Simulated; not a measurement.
The curium ion Cm2+, 94 electrons, occupied as [Rn] 5f7 7s1 (not the ground configuration).

Calculated with a radial shooting solver on a logarithmic mesh with Libxc functionals: Dirac Kohn-Sham, PBEsol, spin-unpolarised, spherical densities, finite nucleus; open shells fill j = l - 1/2 first; Fermi nuclear charge, rms radius 5.8153 fm.

Energy parts (eV):
| part | energy |
|---|---|
| total | -852568.99 |
| kinetic | 1067917.01 |
| electron-nucleus | -2221035.42 |
| Hartree | 314431.81 |
| exchange-correlation | -13882.40 |

Orbitals (lengths in bohr, moments of r in powers of bohr; <r^-3> diverges for s and p1/2):
orbital	occ.	eigenvalue (eV)	<r^2>	<r^-3>	small-component weight
1s1/2	2	-128336.4	0.0002320	-	1.41e-01
2s1/2	2	-24380.17	0.003392	-	3.34e-02
2p1/2	2	-23576.91	0.002310	-	3.37e-02
2p3/2	4	-18840.31	0.003469	41280	2.79e-02
3s1/2	2	-6251.857	0.02197	-	1.16e-02
3p1/2	2	-5878.379	0.01962	-	1.15e-02
3p3/2	4	-4774.938	0.02569	10430	9.84e-03
3d3/2	4	-4180.033	0.01916	1865	9.74e-03
3d5/2	6	-3961.602	0.02076	1398	9.33e-03
4s1/2	2	-1645.318	0.1010	-	4.26e-03
4p1/2	2	-1473.405	0.1000	-	4.17e-03
4p3/2	4	-1179.454	0.1266	2818	3.52e-03
4d3/2	4	-905.2315	0.1245	477.4	3.30e-03
4d5/2	6	-851.9531	0.1328	347.8	3.15e-03
4f5/2	6	-490.7614	0.1232	88.19	2.81e-03
4f7/2	8	-476.3755	0.1272	82.06	2.75e-03
5s1/2	2	-386.3197	0.4219	-	1.43e-03
5p1/2	2	-317.0906	0.4532	-	1.33e-03
5p3/2	4	-243.7662	0.5741	699.6	1.10e-03
5d3/2	4	-141.9092	0.7091	99.99	8.93e-04
5d5/2	6	-130.9676	0.7599	71.61	8.41e-04
5f5/2	6	-22.5769	1.757	9.072	4.22e-04
5f7/2	1	-21.1752	1.868	8.187	4.02e-04
6s1/2	2	-70.9380	2.027	-	3.52e-04
6p1/2	2	-50.3722	2.511	-	2.84e-04
6p3/2	4	-38.3345	3.380	109.0	2.10e-04
7s1/2	1	-16.6089	11.90	-	6.15e-05

The highest occupied level is 7s1/2 at -16.609 eV. The electron density at the nucleus is 8.659e+06 e/bohr^3. Summed over all electrons, <r^2> = 62.72 bohr^2, which gives a Langevin (diamagnetic) susceptibility term of -49.7 x 10^-6 cm^3/mol. The density falls to 0.001 e/bohr^3 at r = 4.25 bohr.

The calculation behind this needed 0.19 s of wall time on one thread (processor not recorded).
